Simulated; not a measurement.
Consider the formal exchange of groups at a B–C bond: `CCCBN` + disilane → `NB[SiH2][SiH3]` + propane.

Isolated molecules relaxed with PBE0-D4/def2-TZVP; ΔE leaves out vibrations. CBS: MP2 limit from def2 TZ/QZ plus the TZ coupled-cluster correction, frozen cores. DFT in def2-TZVPP. One conformer a species, not always the lowest.

(1) Is it downhill or uphill in electronic energy at CCSD(T)/CBS, and by how much? (An estimate is asked.)

(2) What do these levels give: r2SCAN-D4, PBE0-D4, ωB97M-V, B2PLYP, PBE, r2SCAN, HF/def2-TZVPP, MP2/def2-TZVPP, CCSD(T)/def2-TZVPP, HF/def2-QZVPP, HF/CBS(def2), MP2/CBS(def2)? (Best estimate.)

Largest T1 diagnostic among the species: 0.014.

Results:

(1) Computed: Nearly level: ΔE = +1.9 kJ/mol.

(2) The program gave: r2SCAN-D4 -2.3, PBE0-D4 -3.9, ωB97M-V 4.9, B2PLYP 1.5, PBE -7.7, r2SCAN -2.5, HF/def2-TZVPP 8.4, MP2/def2-TZVPP 4.6, CCSD(T)/def2-TZVPP 1.8, HF/def2-QZVPP 9.0, HF/CBS(def2) 9.0, MP2/CBS(def2) 4.7 kJ/mol.

From PBE to PBE0 (25 % exact exchange), in def2-TZVPP and without D4, ΔE moves by +3.5 kJ/mol. In def2-TZVPP, CCSD(T) changes the Hartree–Fock value by −6.6 kJ/mol (the triples alone add −1.5 kJ/mol) and MP2 changes it by −3.8 kJ/mol.

Wall-clock times of runs on species here (8 to 15 atoms): PBE0-D4/def2-TZVPP single point (4 runs), 1.5 to 2.5 s each on 2 to 4 threads; PBE0-D4/def2-TZVP vibrational analysis (2 runs), 20 s to 1.7 min each on 2 threads. They ran on Arm Neoverse V2 or Intel Xeon Platinum 8488C (where recorded). Some hosts were shared with other jobs. The program was a development build.
